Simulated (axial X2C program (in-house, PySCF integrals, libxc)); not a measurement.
# Levels of RgF⁻ by electron attachment to RgF (EOM-EA-CCSD)

Calculated with an axial X2C code built on PySCF integrals: two-component X2C with atomic mean-field Coulomb and Gaunt terms, Gaussian nuclei, basis Rg dyall-acv3z, F dyall-av3z with contracted cores.

R = 1.899 Å (near the PBE0 minimum at charge 0 of the determinant lowest at the starting distance; the state shown can have its own minimum elsewhere).

Hartree–Fock spinors of RgF (one of each Kramers pair; a window near the gap, which can cut inner shells):

| ω | occupied | ε (eV) | character |
| --- | --- | --- | --- |
| 1/2 | yes | -17.57 | 81% F p, 12% Rg d, 3% Rg s |
| 3/2 | yes | -15.06 | 90% Rg d, 9% F p |
| 1/2 | yes | -14.54 | 61% Rg d, 26% F p, 8% Rg s |
| 5/2 | yes | -12.12 | 100% Rg d |
| 3/2 | yes | -11.97 | 87% Rg d, 9% F p |
| 1/2 | yes | -11.85 | 55% Rg s, 25% Rg d, 10% F p |
| 1/2 | no | -0.34 | 45% Rg d, 34% Rg p, 11% Rg s |
| 1/2 | no | 0.29 | 98% Rg p |
| 3/2 | no | 0.31 | 100% Rg p |
| 1/2 | no | 0.36 | 97% Rg p |
| 1/2 | no | 0.98 | 64% Rg p, 25% Rg s, 6% F p |
| 1/2 | no | 1.30 | 63% Rg s, 25% Rg p, 7% Rg d |

Levels of RgF⁻ obtained by attaching an electron to RgF:

| Ω | binding energy (eV) | above lowest (cm⁻¹) | attached spinor | one-particle weight |
| --- | --- | --- | --- | --- |
| 1/2 | 1.703 | 0 | 42% Rg dσ, 22% Rg pσ, 13% Rg dπ | 0.95 |
| 1/2 | -0.249 | 15741 | 97% Rg pπ | 1.00 |
| 3/2 | -0.286 | 16047 | 99% Rg pπ | 1.00 |
| 1/2 | -0.319 | 16309 | 99% Rg pσ | 1.00 |
| 1/2 | -0.788 | 20091 | 76% Rg pπ, 12% Rg sσ | 0.98 |
| 1/2 | -1.081 | 22453 | 79% Rg sσ, 10% Rg pπ | 0.99 |

Problem. Take the first Ω = 1/2 and Ω = 3/2 rows of π character: how far apart are they, and which lies lower?

Solution. E(3/2) − E(1/2) = 16047 − 15741 = 306 cm⁻¹ at EOM-EA-CCSD: regular, Ω = 1/2 lower. Splittings at this level can be off by ten to twenty per cent.

Negative binding energies belong to unbound states, resonances or levels that the basis set holds; within some tenths of an eV of zero the sign is not settled.

This point took 58 s on 1 thread of Arm Neoverse N1, with other jobs on the host.

Reference electrons by ω block (each with its −ω partner): 1/2: 32, 3/2: 18, 5/2: 8, 7/2: 2. 18 electrons of RgF correlated (inner shells frozen), 90 natural virtual spinors (a truncated set); levels can be off by some tenths of an eV. Roots sought by Ω: (1/2: 5, 3/2: 4, 5/2: 2, 7/2: 1); the list ends where they run out and leaves out roots under 60 % one-particle weight. The solver can skip a root, and states that need a further excitation, which the method places far too high, are missing though they may lie low or lowest. T1 of the reference 0.026 (Lee–Taylor). Number of frozen shells: Rg 6 s, 5 p, 3 d, 2 f; F 1 s. Large amplitudes in the reference (orbital relaxation or multireference character) lower the reliability.
